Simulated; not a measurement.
Reactions of `COB(N)O`.

Gas-phase electronic energies from the program, PBE0-D4/def2-TZVP geometries. CCSD(T)/CBS adds triple-zeta CCSD(T) − MP2 to the extrapolated MP2 energy (def2 sets, frozen cores). This one scheme is used for every species. DFT in def2-TZVPP. For Ga outer-core shells are correlated without core-valence functions, which leaves a few kJ/mol of doubt a bond. Scalar relativity is left out up to krypton. One conformer a species, not always the lowest.

| reaction | r2SCAN-D4 (kJ/mol) | B2PLYP (kJ/mol) | CCSD(T)/CBS(def2) (kJ/mol) |
| --- | --- | --- | --- |
| `COB(N)O` + H₂ → `NBO` + CH₃OH | 99 | 90 | 93 |
| `COB(N)O` + `C[SiH](O)Cl` → `COB(O)O` + `C[SiH](N)Cl` | 8 | 8 | 8 |
| `COB(N)O` + `CB(O)C=O` → `COB(C)N` + `O=CB(O)O` | -15 | -16 | -15 |
| `COB(N)O` + H₂O → `COB(O)O` + NH₃ | -35 | -36 | -32 |
| `COB(N)O` + `[CH3][Ga]([Cl])[C]#N` → `N#CB(N)O` + `C[O][Ga]([CH3])[Cl]` | 40 | 42 | 45 |
| `COB(N)O` + CH₃OH → `COB(N)OC` + H₂O | 0 | 1 | -4 |

Largest T1 diagnostic: 0.015, for `O=CB(O)O`.

Wall times of runs on species here: PBE0-D4/def2-TZVP vibrational analysis (15 runs), 0.15 s to 2.6 min each. They ran on 2 to 8 threads of various AMD EPYC, Arm Neoverse and Intel Xeon processors (where recorded), plus one NVIDIA H100 GPU for one of the runs. Some shared hosts and GPUs; development build.
